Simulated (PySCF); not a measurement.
# Computed structure and properties of Sm(OCH3)2

System: Sm(OCH3)2 (singlet in the valence; each metal's 4f electrons, 6 of them, lie in its core potential, out of spins and levels); start: displaced along the imaginary mode (D3). Method: PySCF 2.14.0, RKS B3LYP, Sm lcecp-0-SVP with ECP52, O def2-SVP, C def2-SVP, H def2-SVP; non-relativistic Hamiltonian with scalar-relativistic core potentials where named; density fitting; no spin-orbit coupling.

Input of the relaxation:

```python
mol = gto.M(atom='''
Sm     0.00000    -0.00000     0.00000
O      0.00000    -0.00000     2.23109
C      0.00000    -0.00000     3.61119
H     -1.02587     0.25001     4.04673
H      0.29642    -1.01343     4.04673
H      0.72945     0.76343     4.04673
O     -0.00000     0.00000    -2.23109
C     -0.00000     0.00000    -3.61119
H     -1.02587    -0.24999    -4.04673
H      0.29644     1.01343    -4.04673
H      0.72944    -0.76344    -4.04673''',
    basis={'Sm': 'lcecp-0-SVP', 'O': 'def2-SVP', 'C': 'def2-SVP', 'H': 'def2-SVP'},
    ecp={'Sm': 'lcecp-0-SVP'},
    charge=0, spin=0)
mf = dft.RKS(mol, xc='B3LYP')
mf.grids.atom_grid = (50, 194)  # f atoms: unpruned, at least (60, 302)
mf = mf.density_fit()  # fitting sets: Sm AutoAux, O def2-universal-JKFIT, C def2-universal-JKFIT, H def2-universal-JKFIT
mf.conv_tol = 1e-08; mf.max_cycle = 55
mf.kernel(dm0)  # dm0: converged density of the start geometry
# quasi-Newton relaxation in Cartesian coordinates to a largest gradient under 0.00045 Eh/bohr, steps kept in the point group
```

Run from Python with OMP_NUM_THREADS=2; the lines above give its settings. Where DIIS fails, smearing, a level shift and second-order steps follow.
It took 17 s on 2 threads of Arm Neoverse V2, with other jobs on the host, from the converged density of the start.

Course of the relaxation:

```tsv
step	energy above end (eV)	largest force component within the symmetry (eV/Å)
0	0.0713	0.750
1	0.0013	0.190
2	0.0000	0.042
3	0.0000	0.003
```

Relaxed geometry (D3):

```xyz
11

Sm    0.0000    0.0000    0.0000
O     0.0000    0.0000    2.2318
C     0.0000    0.0000    3.6119
H    -0.9970    0.2416    4.0476
H     0.2892   -0.9842    4.0476
H     0.7077    0.7426    4.0476
O     0.0000    0.0000   -2.2318
C     0.0000    0.0000   -3.6119
H    -0.9970   -0.2416   -4.0476
H     0.2893    0.9842   -4.0476
H     0.7077   -0.7426   -4.0476
```

| contact | Å |
| --- | --- |
| Sm1–O2 (OCH3) | 2.232 |
| Sm1–O7 (OCH3) | 2.232 |

On the finer grid (75, 302):

```
HOMO                                                          : not given (4f levels lie in the core)
LUMO                                                          : not given (4f levels lie in the core)
Dipole about the centre of mass                               : 0.00 D
Set of Mulliken populations of Sm1 outside the core potential : s 2.09, p 6.21, d 0.72, f 0.04
D3(BJ) dispersion energy (not in the energies)                : -0.288 eV
```

```
atom  Mulliken (e)  Löwdin (e)  spin (e)
 Sm1          0.95        0.81      0.00
  O2         -0.60       -0.44      0.00
  C3          0.22        0.05      0.00
  H4         -0.03       -0.01      0.00
  H5         -0.03       -0.01      0.00
  H6         -0.03       -0.01      0.00
  O7         -0.60       -0.44      0.00
  C8          0.22        0.05      0.00
  H9         -0.03       -0.01      0.00
 H10         -0.03       -0.01      0.00
 H11         -0.03       -0.01      0.00
```

The 4f levels lie in the core potential and are missing. Their spin isn't counted.

On the grid (50, 194), as all that follows. Harmonic modes: 3 unstable but soft, so probably a saddle point, though modes this soft are near the noise (counted below −25 cm⁻¹); lowest -43 cm⁻¹ (negative: unstable), highest 2933 cm⁻¹, zero-point energy 2.160 eV.

Taking off one OCH3 (charge -1, singlet; the rest: singlet) in vacuum, both parts rigid, costs 8.46 eV; the small basis without counterpoise inflates it. Most of it is the attraction of opposite charges; other ways to part are cheaper, and one spin state was tried for the rest.

Rigid scan of OCH3 along the line from its metal:

(distance to O2 (Å), energy (eV)): (1.93, 0.908), (2.03, 0.349), (2.13, 0.075), (2.23, 0.000), (2.33, 0.058), (2.43, 0.203), (2.63, 0.636), (2.93, 1.395), (3.33, 2.333), (3.83, 3.176)

One start shape was tried, so this needn't be the lowest isomer.

An lcecp potential fixes the number of 4f electrons, so in runs with it no electron can move into or out of that shell.
